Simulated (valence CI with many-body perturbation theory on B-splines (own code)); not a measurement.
Fl40+: magnetic and hyperfine properties of the levels

Calculated by configuration interaction combined with many-body perturbation theory (CI+MBPT): six valence electrons over a frozen Dirac-Fock core [Xe] 4f14, a basis of 7 s, 7 p, 8 d, 6 f, 4 g, 1 h functions for each j, with the one-electron correlation potential Σ1, the two-electron term Σ2, the three-electron term Σ3, Breit, model QED; selected CI, second order for the rest, scaled by the run's own slope (own B-spline code, finite nucleus).

No measured spectrum was set against this ion. As an estimate, large intervals hold to a few tenths of a per cent, small ones and those within an open d or f shell to about a per cent. Among the levels kept, up to 560 cm⁻¹ of a level comes from second order outside the variational space, and about a tenth of that is noise between levels of different J, which matters for small intervals. The list stops below the first excitations out of the core. Only levels of the ground parity were solved; by the run's estimate the other parity begins above the list, which can be wrong where configurations are misplaced. The start configuration was taken from a lighter ion of the sequence.

A/g_I is the dipole constant over the nuclear g factor μ/I (μ in nuclear magnetons, uniformly magnetised nucleus), B/Q the quadrupole constant per barn. Both hold the static response of the core; the bare values leave it out. Large factors of s and p1/2 electrons are usually good to 5 to 10 %; those of open d and f shells near neutrality can be off by tens of per cent, and small factors of p3/2, d and f electrons come from cancelling terms and can be off by a factor of two or in sign, in half-filled shells by more. B is blank for J = 1/2, where it vanishes, and for nearly pure S terms. Energies count from the lowest level. Levels with J = 0 are left out.

Levels are named by their leading jj configuration (3d3/2^4 stands for four electrons in 3d with j = 3/2), which in mixed levels can hold well under half, so a name can repeat and another be missing. Letters in brackets count levels of one name in rising energy.

| Level | E (cm⁻¹) | g | A/g_I (MHz) | A/g_I bare | B/Q (MHz/b) | B/Q bare |
| --- | --- | --- | --- | --- | --- | --- |
| (5d3/2^4 5d5/2^2) J=4 | 0 | 1.220 | 9680 | 14100 | 28100 | 25000 |
| (5d3/2^4 5d5/2^2) J=2 | 19703 | 1.234 | 9240 | 13900 | -18400 | -16300 |
| (5d3/2^3 5d5/2^3) J=3 [a] | 329450 | 1.321 | 2700 | 7860 | -3720 | -3890 |
| (5d3/2^3 5d5/2^3) J=4 [a] | 332040 | 1.192 | 10800 | 14500 | 30800 | 28700 |
| (5d3/2^3 5d5/2^3) J=1 [a] | 342120 | 1.219 | 10800 | 15700 | -8930 | -7490 |
| (5d3/2^3 5d5/2^3) J=5 | 355280 | 1.133 | 15000 | 18400 | 18400 | 17200 |
| (5d3/2^3 5d5/2^3) J=6 | 358170 | 1.101 | 17700 | 20900 | -36200 | -33800 |
| (5d3/2^3 5d5/2^3) J=2 [a] | 371810 | 1.009 | 23300 | 25400 | -19600 | -17200 |
| (5d3/2^3 5d5/2^3) J=3 [b] | 376530 | 1.070 | 19700 | 22600 | -877 | -1790 |
| (5d3/2^3 5d5/2^3) J=1 [b] | 409890 | 1.287 | 2620 | 6300 | 21200 | 18900 |
| (5d3/2^3 5d5/2^3) J=4 [b] | 414740 | 1.056 | 20700 | 23600 | -32400 | -30200 |
| (5d3/2^3 5d5/2^3) J=2 [b] | 415600 | 1.125 | 15700 | 19100 | 44000 | 40000 |
| (5d3/2^3 5d5/2^3) J=3 [c] | 415980 | 1.061 | 20400 | 23300 | -34500 | -30900 |
| (5d3/2^2 5d5/2^4) J=2 [a] | 674770 | 1.426 | -5430 | 214 | -10900 | -9860 |
| (5d3/2^2 5d5/2^4) J=4 [a] | 692600 | 1.111 | 16400 | 19400 | 12000 | 12000 |
| (5d3/2^2 5d5/2^4) J=3 [a] | 696860 | 1.205 | 9800 | 13500 | -8260 | -7420 |
| (5d3/2^2 5d5/2^4) J=5 | 705680 | 1.092 | 18300 | 21400 | -21000 | -18700 |
| (5d3/2^2 5d5/2^4) J=6 | 716810 | 1.057 | 20500 | 23300 | -28800 | -25600 |
| (5d3/2^2 5d5/2^4) J=3 [b] | 720880 | 0.997 | 24400 | 26600 | -1220 | -1040 |
| (5d3/2^2 5d5/2^4) J=1 | 720920 | 0.982 | 25400 | 27500 | -8540 | -7680 |
| (5d3/2^2 5d5/2^4) J=4 [b] | 732170 | 1.043 | 21800 | 24700 | -439 | -1080 |
| (5d3/2^2 5d5/2^4) J=2 [b] | 733750 | 1.053 | 21000 | 23800 | -21200 | -19500 |
| (5d3/2^2 5d5/2^4) J=2 [c] | 764850 | 0.917 | 30100 | 31600 | 4480 | 4390 |
| (5d3/2^2 5d5/2^4) J=4 [c] | 777610 | 1.160 | 13000 | 16500 | -36500 | -33100 |
| (5d3/2^2 5d5/2^4) J=2 [d] | 817410 | 1.036 | 21700 | 24200 | 29900 | 27200 |
| (5d3/2 5d5/2^5) J=1 | 1040400 | 1.497 | -11400 | -5640 | -5720 | -4880 |
| (5d3/2 5d5/2^5) J=4 | 1075500 | 1.038 | 21800 | 24400 | -167 | 1480 |
| (5d3/2 5d5/2^5) J=2 | 1087000 | 1.167 | 12800 | 16500 | -38800 | -35900 |
| (5d3/2 5d5/2^5) J=3 | 1092600 | 1.071 | 19500 | 22200 | -31100 | -28200 |

Timing: the calculation behind this took 39 min of wall time on one thread of Intel Xeon at 2.3 GHz. The host was shared, so the time is rough.
